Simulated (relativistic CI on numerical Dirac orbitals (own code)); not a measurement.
# Th+: what numerical and physical settings do to a radial Dirac CI calculation

Reference input:

```
atom Th  Z=90  charge=1  electrons=89
nucleus A=232  rms_radius_fm=5.7848
hamiltonian dirac-coulomb  breit=on  qed=on  c_scale=1
orbitals kli  potential=per-configuration
slater_scale 1
correlation none
mixing on
grid step=0.0125 r_max=161.8
scf mixing=0.4 start=green max_iterations=150 tolerance=2e-08 node_fill=0.05
configurations
  [Rn] 6d 7s2
  [Rn] 6d2 7s
  [Rn] 6d3
end
```

Computed lowest total energy -26451.35419 Ha, first excitation 1610.3 cm⁻¹, 37 SCF steps. Runs with settings changed; * marks those that are bad on purpose (the QED terms keep the true α when c is scaled):

```tsv
Changed	Outcome	Lowest level	ΔE (Ha)	First excitation (cm⁻¹)	SCF steps	Message
SCF mixing 0.9	converged	6d.7s2 2D_3/2	1.13e-08	1610.3	31	
SCF tolerance 1e-05, start potential bare	converged	6d.7s2 2D_3/2	1.42e-06	1610.7	62	
speed of light × 10, end of the grid at 80.9 bohr, node fill of the KLI weights 0.2	converged	6d3 4F_3/2	2090	13.9	34	
grid step 0.02, Breit term off	converged	6d.7s2 2D_3/2	-34.7	1663.2	38	
Slater scale 0 *	converged	6d.7s2 2D_3/2	0.0374	500.5	37	
SCF tolerance 0.01 *	converged	6d.7s2 2D_3/2	0.00117	1650.4	18
```

With so few configurations and no correlation, terms lie too far apart (by 10 to 50 % near neutrality), their order can be wrong, and levels of other configurations are missing.
